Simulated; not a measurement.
The numbers below are computed, except where a source is named.
Rf12+, configuration [Rn] 5f6. Level of theory: scalar-relativistic Kohn-Sham, exchange-only LDA, spin-polarised, spherical densities, point nucleus; open shells are filled with parallel spins first (spin-orbit coupling, left out, can overturn this in heavy ions) (a radial shooting solver on a logarithmic mesh with Libxc functionals).

Unscreened Slater integrals over Kohn-Sham orbitals (cm^-1). They are taken over the spin-up orbitals.

F0(6p,6p): 165750
F2(6p,6p): 91456
F0(6p,5f): 190500
F2(6p,5f): 81579
G2(6p,5f): 38639
G4(6p,5f): 31709
F0(6p,6s): 177020
G1(6p,6s): 109860
F0(6p,5d): 197480
F2(6p,5d): 73202
G1(6p,5d): 20655
G3(6p,5d): 20745
F0(5f,5f): 250390
F2(5f,5f): 129480
F4(5f,5f): 87032
F6(5f,5f): 64949
F0(5f,6s): 212620
G3(5f,6s): 55622
F0(5f,5d): 269990
F2(5f,5d): 138140
F4(5f,5d): 92756
G1(5f,5d): 171070
G3(5f,5d): 108050
G5(5f,5d): 78119
F0(6s,6s): 192720
F0(6s,5d): 222640
G2(6s,5d): 39991
F0(5d,5d): 295870
F2(5d,5d): 156760
F4(5d,5d): 107650

Derived for the open shells (J is the average intra-shell exchange parameter used in DFT+U). 5f: F4/F2 = 0.672, F6/F2 = 0.502, J = (286 F2 + 195 F4 + 250 F6)/6435 = 10920 cm^-1.

Run time: the run behind this took 0.43 s (wall time) on one thread (processor not recorded).
